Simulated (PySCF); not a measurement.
# Does the structure fit the spectrum?

A compound C₇H₉NOSi gives the data below (simulated from a calculation) and was assigned the structure `N#C/C=C\C1=CC[SiH2]CO1`.

¹³C{¹H} NMR (computed): δ 147.2 (C), 137.7 (CH2), 132.6 (CH), 123.9 (C), 112.6 (C), 53.5 (CH3), 9.7 (CH2).

¹H NMR (500 MHz, computed): δ 7.34 (m, 1H), 6.33 (m, 1H), 6.09 (m, 1H), 5.37 (s, 1H), 4.04 (s, 3H), 1.23 (m, 1H), 1.11 (m, 1H).

[PySCF 2.14.0 with density-fitted response routines: GIAO PBE0/pcSseg-1 shieldings; geometry from GFN2-xTB; one averaged value for each set of equivalent atoms; no solvent model; non-relativistic Hamiltonian; one conformer]

Scale: ¹H (σ = 31.72 ppm) and ¹³C (σ = 186.93 ppm) vs TMS (reference shieldings calculated alike).

**Question.** Compare with the shifts computed for the proposed structure, pairing carbons in order of shift.

**Answer.** Numbering as in the mapped SMILES `[N:1]#[C:2]/[CH:3]=[CH:4]\[C:5]1=[CH:6][CH2:7][SiH2:8][CH2:9][O:10]1`; H(Xn) means a hydrogen on atom n.

```tsv
atom	computed for proposal	given list	difference
C5	160.7	147.2	+13.5
C4	153.3	137.7	+15.6
C2	122.2	132.6	-10.4
C6	115.9	123.9	-8.0
C3	101.3	112.6	-11.3
C9	54.9	53.5	+1.4
C7	7.1	9.7	-2.6
```

The rms difference is 10.2 ppm and the largest +15.6 ppm at C4 (alkene CH). The carbon types in order of shift don't match either: C, CH, C, CH, CH, CH2, CH2 for the proposal against C, CH2, CH, C, C, CH3, CH2 in the data. The proposal doesn't fit.

**Question.** Which isomer fits?

**Answer.** SMILES CO[Si@@H](C1=C(C=C)C1)C#N.

Carbon types of the structure: 3 × C, 1 × CH, 2 × CH2, 1 × CH3, leaving 1 H on heteroatoms. δC 147.2, 112.6: fully substituted alkene carbon; the olefinic region. δC 137.7: terminal =CH2 carbon; an sp2 carbon of a C=C bond. δC 132.6: alkene CH; the olefinic region. δC 123.9: nitrile carbon; typical of a nitrile.

Other isomers checked: C=C(C#N)[Si@H]1CC=C(C)O1 (rms 16.9 ppm); N#CCCOC1=C[SiH2]C=C1 (rms 17.9 ppm).

The shifts were computed for this structure.

Shifts are as computed. Against solution values, carbons near 30 ppm lie about +3 ppm off and those near 130 ppm about +5 ppm. Of 1211 compounds with measured shifts, 218 miss one by over three times the rms of a fit or turn the order of signals round; such compounds aren't used in these exercises. No couplings were computed; multiplicities are counted from neighbouring protons, with m where these are inequivalent, close in shift, in a saturated or five-membered ring or joined by F or P, and br s for small geminal =CH2 splittings.

Timing: 4 timed runs behind this (PBE0/pcSseg-1 NMR shielding; inputs of 19 atoms) needed 58 to 69 s of wall time each, on one thread of Arm Neoverse V1. The hosts were shared with other jobs, which can slow a run.
